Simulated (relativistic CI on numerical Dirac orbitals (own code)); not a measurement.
# What each ingredient does to the levels of Lv113+

Base calculation: Dirac-Coulomb-Breit CI, KLI orbitals optimised for each configuration, QED by a radiative potential, unscaled Slater integrals.

Configuration list (outside the closed core 1s2): 2s, 2p, 3s, 3p, 3d, 4s, 4p, 4d, 4f, 5s, 5p, 5d, 5f, 5g. Levels of other configurations are missing.

Variants: (1) P86 correlation estimate; (2) Breit term removed; (3) configuration mixing switched off. Shifts of the energy above 2s 2S_1/2, in eV, for the lowest level and the first level of each name with at least 55 % of one term (blank where a level changes its place among those of its configuration and J or its character, or is not in the variant):

| Level | Base | Δ(1) | Δ(2) | Δ(3) |
| --- | --- | --- | --- | --- |
| 2s 2S_1/2 | 0.0 | 0.0 | 0.0 | 0.0 |
| 2p 2P°_1/2 | 208.1 | -0.1 | -98.1 | +0.9 |
| 2p 2P°_3/2 | 14550.3 | -0.1 | +38.8 | -0.5 |
| 3s 2S_1/2 | 35628.3 | +1.2 | +63.8 | -0.8 |
| 3p 2P°_1/2 | 35660.4 | +1.3 | +43.2 | -1.0 |
| 3p 2P°_3/2 | 39945.1 | +1.3 | +71.7 | -0.6 |
| 3d 2D_3/2 | 39946.2 | +1.5 | +85.7 | -0.5 |
| 3d 2D_5/2 | 40806.2 | +1.5 | +86.3 | -0.5 |
| 4s 2S_1/2 | 47360.2 | +1.8 | +77.7 | -0.7 |
| 4p 2P°_1/2 | 47370.2 | +1.9 | +70.2 | -1.1 |
| 4p 2P°_3/2 | 49133.5 | +1.9 | +80.3 | -0.6 |
| 4d 2D_3/2 | 49134.5 | +2.0 | +86.1 | -0.5 |
| 4f 2F°_5/2 | 49501.7 | +2.0 | +86.6 | -0.5 |
| 4d 2D_5/2 | 49502.8 | +2.0 | +86.4 | -0.5 |
| 4f 2F°_7/2 | 49670.8 | +2.0 | +86.6 | -0.5 |
| 5s 2S_1/2 | 52508.7 | +2.2 | +82.3 | -0.7 |
| 5p 2P°_1/2 | 52513.1 | +2.3 | +78.7 | -1.0 |
| 5p 2P°_3/2 | 53394.8 | +2.3 | +83.4 | -0.6 |
| 5d 2D_3/2 | 53395.5 | +2.3 | +86.3 | -0.5 |
| 5f 2F°_5/2 | 53583.8 | +2.3 | +86.6 | -0.5 |
| 5d 2D_5/2 | 53584.4 | +2.3 | +86.5 | -0.5 |
| 5g 2G_7/2 | 53670.9 | +2.3 | +86.6 | -0.5 |

At this charge energies of transitions that change n are usually good to better than 1 %, and those within a shell (Δn = 0) to a few per cent.

Ionisation energy from the two ground configurations alone: base 60843.4 eV; Breit term removed 60930.3 eV.

Time and hardware: 4 timed runs behind this needed 0.25 to 1.1 s of wall time each, on one thread (processor not recorded).
